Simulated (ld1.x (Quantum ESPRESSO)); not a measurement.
arsenic (As): excitation energies, all-electron against PAW

ld1.x (Quantum ESPRESSO) 7.5 input, shortened:

```
&input
   title='As', zed=33., rel=0, dft='PBE', iswitch=3,
   config='[Ar] 3d10 4s2 4p3'
 /
 &inputp
   pseudotype=3, lpaw=.true., tm=.true., lloc=-1, rcloc=0.85,
   nlcc=.true.,
   which_augfun='PSQ', rmatch_augfun_nc=.true.
 /
6
3S  1  0   2.00   0.00  0.90  1.00  0.0
4S  2  0   2.00   0.00  0.90  1.00  0.0
3P  2  1   6.00   0.00  0.85  0.90  0.0
4P  3  1   3.00   0.00  0.85  0.90  0.0
3D  3  2  10.00   0.00  0.95  1.00  0.0
3D  3  2   0.00  -2.00  0.95  1.00  0.0
 &test
   configts(1)='3s2 3p6 3d10 4s2 4p3'
 /
```

Energies are relative to the spin-unpolarised reference configuration 3s2 3p6 3d10 4s2 4p3; without spin polarisation the order of configurations can differ from experiment.

Its overlap operator is not positive definite in a basis up to 400 Ry (lowest eigenvalue p -357.79), so the file is unfit for use: the generalised eigenproblem breaks down once the basis is large enough, and its test numbers describe a broken file.

| valence configuration | charge | ΔE all-electron (eV) | error AE − PS (meV) |
| --- | --- | --- | --- |
| 3s2 3p6 3d10 4s2 4p2 | +1 | 9.180 | +0.5 |
| 3s2 3p6 3d10 4s2 4p1 | +2 | 27.106 | -1.4 |
| 3s2 3p6 3d10 4s2 4p0 | +3 | 54.779 | -23 |
| 3s2 3p6 3d10 4s1 4p4 | 0 | 8.926 | +18 |
| 3s2 3p6 3d9 4s2 4p4 | 0 | 41.232 | +564 |
| 3s2 3p6 3d10 4s1 4p0 | +4 | 104.659 | -3.8 |
| 3s2 3p6 3d10 4s0 4p5 | 0 | 18.048 | +80 |

Levels in the configuration 3s2 3p6 3d9 4s2 4p4:

| level | all-electron (eV) | pseudo (eV) |
| --- | --- | --- |
| 3s | -195.329 | -194.136 |
| 3p | -143.500 | -142.472 |
| 3d | -52.560 | -51.348 |
| 4s | -16.244 | -15.887 |
| 4p | -6.498 | -6.484 |

The ghost test of this file was not conclusive.

Timing: the calculation behind this took 1.4 s of wall time on one thread (processor not recorded).
